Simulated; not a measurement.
A set of 12 reactions (ligand exchange), with CCSD(T)/CBS values in kJ/mol:

```tsv
reaction	ΔE
`C[SiH2]Br` + `CC(=O)O` → `C[SiH2]OC(C)=O` + HBr	12.6
`[CH3][SnH2][SiH2]S` + NH₃ → `[CH3][SnH2][SiH2]N` + H₂S	24.2
`[OH][GeH]([F])[SH]` + CH₃OH → `C[O][GeH]([OH])[F]` + H₂S	2.4
`C[SiH2][O][GeH3]` + `SS` → `C[SiH2]SS` + `[OH][GeH3]`	45.3
`[Cl][SnH]([Cl])[SeH]` + HBr → `[Cl][SnH]([Cl])[Br]` + H₂Se	-19.2
`C[N](C)[V]([OH])([Cl])=[N]C(C)(C)C` + HCl → `CC(C)(C)[N]=[V]([OH])([Cl])[Cl]` + `CNC`	-42.3
`[AlH2][SiH2][SiH3]` + `C[Si](O)(F)Cl` → `C[Si](F)(Cl)[O][AlH2]` + `[SiH3][SiH3]`	-154.7
`CCBO[SiH3]` + CH₃NH₂ → `CCBNC` + `O[SiH3]`	-11.6
`[OH][GeH2][SiH3]` + H₂Se → `[OH][GeH2][SeH]` + SiH₄	-57.9
`C[SiH2][SiH](O)O` + `O[SiH](F)S` → `O[SiH](O)S[SiH](O)F` + `C[SiH3]`	-99.6
`[NH2][Sn][O][SiH3]` + `OB(O)O` → `OB(O)O[SiH3]` + `[NH2][Sn][OH]`	21.9
`CO[SiH2]S[SiH2]O` + `S[SiH2]Cl` → `O[SiH2]S[SiH2]Cl` + `CO[SiH2]S`	12.1
```

Gas-phase electronic energies from the program, PBE0-D4/def2-TZVP geometries. CBS: MP2 limit from def2 TZ/QZ plus the TZ coupled-cluster correction, frozen cores. This one scheme is used for every species. Functionals use def2-TZVPP. B3LYP here is the variant with VWN-RPA as its local correlation; programs differ in this. def2 core potentials past Kr. For Br, Ge, Se, Sn, V outer-core shells are correlated without core-valence functions, which leaves a few kJ/mol of doubt a bond. Scalar relativity is left out up to krypton. One conformer a species, not always the lowest.

(1) Give the mean, mean absolute and largest difference (level minus CCSD(T)/CBS, kJ/mol) for: PBE-D4, r2SCAN-D4, B3LYP-D4, ωB97X-V, ωB97M-V, B2PLYP, r2SCAN, HF/def2-TZVPP, MP2/def2-TZVPP, SCS-MP2/def2-TZVPP, CCSD/def2-TZVPP, MP2/def2-QZVPP, SCS-MP2/def2-QZVPP, HF/CBS(def2). (An estimate is asked.)

The largest T1 diagnostic in the set is 0.025, for `CC(C)(C)[N]=[V]([OH])([Cl])[Cl]` (customary mark 0.02).

CCSD(T)/CBS is a level of theory with its own doubt, and the functionals carry their triple-zeta basis error, so these figures describe this set and don't rank the functionals.

Results:

(1) The program gave:
```json
{"level": "PBE-D4", "mean": "2.9", "mean absolute": "8.9", "largest": "25.8"}
{"level": "r2SCAN-D4", "mean": "-0.9", "mean absolute": "3.3", "largest": "-15.1"}
{"level": "B3LYP-D4", "mean": "-1.4", "mean absolute": "2.5", "largest": "-14.3"}
{"level": "ωB97X-V", "mean": "-1.4", "mean absolute": "2.8", "largest": "-15.6"}
{"level": "ωB97M-V", "mean": "-2.3", "mean absolute": "2.8", "largest": "-15.2"}
{"level": "B2PLYP", "mean": "-2.5", "mean absolute": "4.0", "largest": "-19.2"}
{"level": "r2SCAN", "mean": "-1.0", "mean absolute": "3.6", "largest": "-18.7"}
{"level": "HF/def2-TZVPP", "mean": "-6.0", "mean absolute": "13.6", "largest": "-44.9"}
{"level": "MP2/def2-TZVPP", "mean": "-2.3", "mean absolute": "3.1", "largest": "-8.7"}
{"level": "SCS-MP2/def2-TZVPP", "mean": "-3.1", "mean absolute": "4.4", "largest": "-12.0"}
{"level": "CCSD/def2-TZVPP", "mean": "-1.3", "mean absolute": "3.8", "largest": "-9.9"}
{"level": "MP2/def2-QZVPP", "mean": "-2.2", "mean absolute": "3.2", "largest": "-9.5"}
{"level": "SCS-MP2/def2-QZVPP", "mean": "-2.9", "mean absolute": "4.0", "largest": "-12.7"}
{"level": "HF/CBS(def2)", "mean": "-6.4", "mean absolute": "14.6", "largest": "-45.3"}
```

Wall times of runs on species here (2 to 27 atoms): PBE-D4/def2-TZVPP single point (45 runs), 0.2 to 6.5 s each on 2 to 11 threads, plus one NVIDIA H100 GPU for 6 of the runs; B3LYP-D4/def2-TZVPP single point (45 runs), 0.25 to 9.6 s each on 2 to 11 threads, plus one NVIDIA H100 GPU for 6 of the runs; B97M-V/def2-TZVPP single point (34 runs), 0.55 to 15 s each on 2 to 11 threads, plus one NVIDIA H100 GPU for 2 of the runs; CCSD(T)/def2-QZVPP single point (12 runs), 0.95 to 87 s each on 2 to 4 threads, plus one NVIDIA H100 GPU for 3 of the runs; MP2/def2-QZVPP single point (32 runs), 2.5 to 43 s each on 2 to 11 threads, plus one NVIDIA H100 GPU for 8 of the runs; PBE0-D4/def2-TZVP vibrational analysis (32 runs), 1.5 s to 4 min each on 2 to 4 threads, plus one NVIDIA H100 GPU for 2 of the runs. They ran on various AMD EPYC, Arm Neoverse and Intel Xeon processors (where recorded). Some hosts and some GPUs were shared with other jobs. The program was a development build.
